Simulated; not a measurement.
Ionisation ladder of promethium, from Pm I to Pm XXII. Each ion is in the ground configuration listed by NIST, and IE = E(next ion) - E(this ion). Calculated with a radial shooting solver on a logarithmic mesh with Libxc functionals: scalar-relativistic Kohn-Sham, r2SCAN, spin-polarised, spherical densities, finite nucleus; open shells are filled with parallel spins first (spin-orbit coupling, left out, can overturn this in heavy ions); meta-GGA in the generalised Kohn-Sham scheme; Fermi nuclear charge, rms radius 4.962 fm.

species           configuration  E (hartree)  IE, Delta-SCF (eV)  <r> HOMO (bohr)  IE, NIST (eV)       kind  error (eV)
Pm I               [Xe] 4f5 6s2  -10021.2526               5.191             1.03          5.582       exp.      -0.391
Pm II              [Xe] 4f5 6s1  -10021.0619              10.965             3.95          10.94  semi-emp.      +0.027
Pm III                 [Xe] 4f5  -10020.6589              24.287             1.01           22.4  semi-emp.      +1.847
Pm IV                  [Xe] 4f4  -10019.7664              42.161            0.924           41.2  semi-emp.      +0.991
Pm V                   [Xe] 4f3  -10018.2170              70.254            0.865              -                      -
Pm VI     [Kr] 4d10 4f3 5s2 5p5  -10015.6352              83.387            0.851             85     theory      -1.613
Pm VII    [Kr] 4d10 4f3 5s2 5p4  -10012.5708              96.429            0.839            101     theory      -4.571
Pm VIII   [Kr] 4d10 4f3 5s2 5p3  -10009.0271              117.21            0.827            116     theory        +1.2
Pm IX     [Kr] 4d10 4f3 5s2 5p2  -10004.7199              131.86            0.811            138     theory        -6.1
Pm X      [Kr] 4d10 4f3 5s2 5p1   -9999.8742              146.42            0.797            155     theory        -8.6
Pm XI         [Kr] 4d10 4f3 5s2   -9994.4934              169.03            0.782            174     theory        -5.0
Pm XII        [Kr] 4d10 4f2 5s2   -9988.2818              196.19            0.753            202     theory        -5.8
Pm XIII       [Kr] 4d10 4f1 5s2   -9981.0720              224.67            0.726            229     theory        -4.3
Pm XIV            [Kr] 4d10 5s2   -9972.8154              250.45             1.18            248     theory        +2.5
Pm XV             [Kr] 4d10 5s1   -9963.6114              270.57             1.16            269     theory        +1.6
Pm XVI                [Kr] 4d10   -9953.6682              434.09            0.642            430     theory        +4.1
Pm XVII                [Kr] 4d9   -9937.7156              467.11            0.634            462     theory        +5.1
Pm XVIII               [Kr] 4d8   -9920.5496              500.59            0.626            497     theory        +3.6
Pm XIX                 [Kr] 4d7   -9902.1532              534.46            0.619            534     theory        +0.5
Pm XX                  [Kr] 4d6   -9882.5120              568.67            0.611            569     theory        -0.3
Pm XXI                 [Kr] 4d5   -9861.6139              616.67            0.602            609     theory        +7.7
Pm XXII                [Kr] 4d4   -9838.9518              653.13            0.595            651     theory        +2.1

Reference values: NIST Atomic Spectra Database (exp. = measured, semi-emp. = semi-empirical, theory = theoretical value adopted there). Errors are taken from the NIST values before rounding. The ionisation energy per charge of the ion left behind rises most, in proportion, at Pm XVI ([Kr] 4d10), from 18.038 to 27.131 eV. Against the entries that are not theoretical the mean signed error is +1.0 % and the largest +8.2 %. Open shells are spherical and high-spin; term and fine-structure splittings are not resolved. Spin-orbit splitting is averaged out at the scalar-relativistic level. No tabulated value is given for the 4+ ions of Nd, Pm and Eu to Yb, where it belongs to another shell than the one emptied here.

Run times: 23 timed runs behind this took 0.15 to 3.5 s of wall time each (median 0.18 s), on one thread (processor not recorded).
